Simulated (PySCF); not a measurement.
# Peak assignment

Geometry (Å), atoms numbered from 1 in this order:
```xyz
36

Al    0.7076   -1.1988    0.1881
C     2.3672   -0.9580    1.2202
C     0.2243   -3.0004   -0.4437
N    -0.8045   -0.2871    1.1010
C    -2.0889   -0.9602    0.8986
C    -0.5985   -0.0373    2.5276
Al   -0.5547    1.2951   -0.0765
C     0.5363    2.6575    0.8364
C    -2.2259    1.8412   -0.9651
N     0.5918    0.1698   -1.2484
C    -0.1044   -0.3096   -2.4439
C     1.8690    0.7724   -1.6300
H     2.3539   -1.5691    2.1395
H     2.5630    0.0819    1.5303
H     3.2457   -1.2902    0.6399
H     1.0135   -3.4088   -1.0990
H     0.1369   -3.7002    0.4057
H    -0.7215   -3.0597   -1.0063
H    -2.1219   -1.9304    1.4253
H    -2.2670   -1.1563   -0.1682
H    -2.9278   -0.3436    1.2672
H    -1.3991    0.6007    2.9434
H    -0.5918   -0.9802    3.1038
H     0.3606    0.4694    2.6972
H     1.4577    2.2664    1.2986
H     0.8411    3.4531    0.1344
H    -0.0387    3.1543    1.6371
H    -2.7840    1.0281   -1.4570
H    -2.0244    2.6041   -1.7374
H    -2.9149    2.3112   -0.2416
H    -0.3052    0.5156   -3.1500
H     0.4885   -1.0752   -2.9751
H    -1.0710   -0.7629   -2.1818
H     1.7214    1.6242   -2.3183
H     2.5212    0.0418   -2.1418
H     2.4033    1.1410   -0.7446
```

Calculated, not measured (PySCF): NMR shieldings at B3LYP/pcSseg-1 (pcSseg-2 on Al)/GIAO, geometry from PBE0-D3(BJ)/def2-SVP. Gas phase, one conformer, averaged over atoms made equivalent by symmetry, fast rotation or ring inversion, non-relativistic Hamiltonian.

Chemical shifts δ = σref − σ; TMS for 13C, 1H, all at this level.

Problem. Assign these signals to the numbered atoms. 13C{1H} NMR (computed): δ 42.9, -14.2.

Solution. 
42.9 → C5/C6/C11/C12, carbon bonded to N, 3 H
-14.2 → C2/C3/C8/C9, carbon bonded to Al, 3 H

Problem. Assign these signals to the numbered atoms. 1H NMR (400 MHz, computed): δ 2.29 (s, 12H), -0.74 (s, 12H).

Solution. 
```tsv
δ (ppm)	atoms	environment	reason
2.29	H19/H20/H21/H22/H23/H24/H31/H32/H33/H34/H35/H36	hydrogen on a carbon bonded to N	–
-0.74	H13/H14/H15/H16/H17/H18/H25/H26/H27/H28/H29/H30	hydrogen on a carbon bonded to Al	–
```

Shifts are as computed, not scaled to solution data. Of 1313 compounds with measured shifts, 239 miss one by over three times the rms of a fit or turn the order of signals round; such compounds aren't used in these exercises. No couplings were computed; multiplicities are counted from neighbouring protons, with m where these are inequivalent, close in shift, in a saturated or five-membered ring or joined by F or P, and br s for small geminal =CH2 splittings.

Run time: the B3LYP/pcSseg-1 Al:pcSseg-2 NMR shielding run behind this (36 atoms in its input) took 1.7 min (wall time) on 2 threads of AMD EPYC 7R43, with a peak memory of 3.1 GiB. The host was shared with other jobs.
